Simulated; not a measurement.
Two structures of CH₆FGeN, closed shell, reached by relaxing down either side of one saddle point (PBE0-D4/def2-TZVP). Energies are electronic, without zero-point energy. Basis: def2-TZVPP and def2-QZVPP; cores frozen in the correlated methods. Filled d shells of the heavier atoms are correlated. The def2 sets are not built for correlating such inner shells, so the correlated values are less sure here. Extrapolation: Hartree–Fock as exp(−7.88 √X), correlation as X^−2.97. First:

Ge1  (-0.020, -1.432, 0.116)
F2  (0.156, -1.848, -1.579)
N3  (0.506, 0.265, 0.441)
C4  (-0.221, 1.406, -0.080)
H5  (1.504, 0.409, 0.467)
H6  (0.899, -2.400, 0.867)
H7  (-1.523, -1.550, 0.387)
H8  (-0.023, 2.294, 0.527)
H9  (-1.295, 1.212, -0.022)
H10  (0.015, 1.643, -1.124)
(Å)

Second:

```csv
atom,x (Å),y (Å),z (Å)
Ge1,-0.6563,-1.3674,0.5656
F2,2.4505,-0.6409,-1.1126
N3,0.1841,-0.0385,-0.0861
C4,-0.3040,1.3163,-0.0772
H5,1.5980,-0.3730,-0.7340
H6,-0.0027,-2.7374,0.4757
H7,-2.0333,-1.2604,1.2381
H8,0.4135,1.9584,0.4454
H9,-1.2868,1.4544,0.3908
H10,-0.3630,1.6886,-1.1057
```

Question: Which bonds change from the first to the second?

Answer: CH₆FGeN ([CH3][NH][GeH2][F]) → CH₅GeN ([CH3][N][GeH2]) + HF; bonds formed: F2–H5; bonds broken: Ge1–F2, N3–H5.

Question: Give the saddle point's structure and its height above each. (An estimate is asked for; the value comes from the calculation.)

Answer: Computed: 284.6 kJ/mol above the first and 56.4 kJ/mol above the second (CCSD(T) at an estimated basis limit (MP2 extrapolated from triple and quadruple zeta, plus CCSD(T) − MP2 in triple zeta)).
```
10
angstrom
Ge -0.2634 -1.3196 0.4260
F 1.3854 -1.3754 -1.2538
N 0.4805 0.2281 0.2221
C -0.2453 1.4641 0.0494
H 1.2354 -0.4299 -0.7270
H 0.4955 -2.5290 0.9512
H -1.7963 -1.4997 0.3329
H 0.0606 2.1933 0.8078
H -1.3367 1.3641 0.1179
H -0.0158 1.9043 -0.9265
```

No T1 diagnostic of these runs exceeds 0.020. The restricted Hartree–Fock reference is unstable towards an unrestricted one at one or more of these structures.

Labels in which every atom is bracketed show which atoms are joined, not bond orders.

For scale, one of the runs: CCSD(T)/def2-TZVPP, 225 basis functions, launched by `dft run in.yaml --threads 4 --pin off --events-out ev --progress --plain --max-ram 9574MiB`. The run took 2.7 min on 4 CPU threads of an Arm Neoverse V1 (shared host), with 3.9 GiB of host memory at its peak.
